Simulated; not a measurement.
Reaction (formal exchange of groups at a C–C bond): `CC1=CC(C)=[O+][Ti-]([OH])([OH])([OH])[O]1` + trifluoromethane → `CC1=CC(C(F)(F)F)=[O+][Ti-]([OH])([OH])([OH])[O]1` + CH₄

Gas-phase electronic energies from the program, PBE0-D4/def2-TZVP geometries. CCSD(T)/CBS is the MP2 limit (def2-TZVPP, def2-QZVPP) plus CCSD(T) − MP2 in def2-TZVPP, frozen cores. This one scheme is used for every species. Functionals use def2-TZVPP. HSE06 is defined as in plane-wave codes. For Ti outer-core shells are correlated without core-valence functions, which leaves a few kJ/mol of doubt a bond. Scalar relativity is left out up to krypton. One conformer a species, not always the lowest.

```tsv
level	ΔE (kJ/mol)	difference from CCSD(T)/CBS
LDA (SPW92)	2.8	-8.5
PBE-D4	6.8	-4.5
r2SCANh-D4	5.5	-5.8
HSE06-D4	11.1	-0.2
CAM-B3LYP-D4	8.8	-2.5
ωB97M-V	7.1	-4.2
BLYP	9.7	-1.6
r2SCANh	6.4	-4.9
MP2/def2-TZVPP	11.7	0.4
CCSD/CBS(def2)	14.9	3.6
CCSD(T)/CBS	11.3	0
```

Largest T1 diagnostic among the species: 0.022, so the coupled-cluster value is less sure than usual.

At CCSD(T), def2-SVP lies −10.8 kJ/mol from the extrapolated value and def2-TZVPP −0.6 kJ/mol. From r2SCAN to r2SCAN0 (25 % exact exchange), in def2-TZVPP and without D4, ΔE moves by +5.5 kJ/mol. Leaving LDA and LC-ωPBE aside and taking each functional with its dispersion term where it has one, the values, not all of them listed here, spread over 11.7 kJ/mol, from B97M-V to BHLYP-D4. LDA lies −5.8 kJ/mol from PBE without D4.

CCSD(T)/CBS has its own doubt, a few kJ/mol and more with outer-core shells, so smaller differences from it don't rank the levels.

Wall-clock times of runs on species here (5 to 21 atoms): BHLYP-D4/def2-TZVPP single point (4 runs), 0.25 to 11 s each on 2 to 11 threads, plus one NVIDIA H100 GPU for 2 of the runs; CCSD(T)/def2-TZVPP single point (4 runs), 0.55 s to 1.9 min each on 2 to 11 threads, plus one NVIDIA H100 GPU for 2 of the runs. They ran on AMD EPYC 7R13 or Arm Neoverse V2 (where recorded). Some hosts and some GPUs were shared, so the times are rough. The program was a development build.
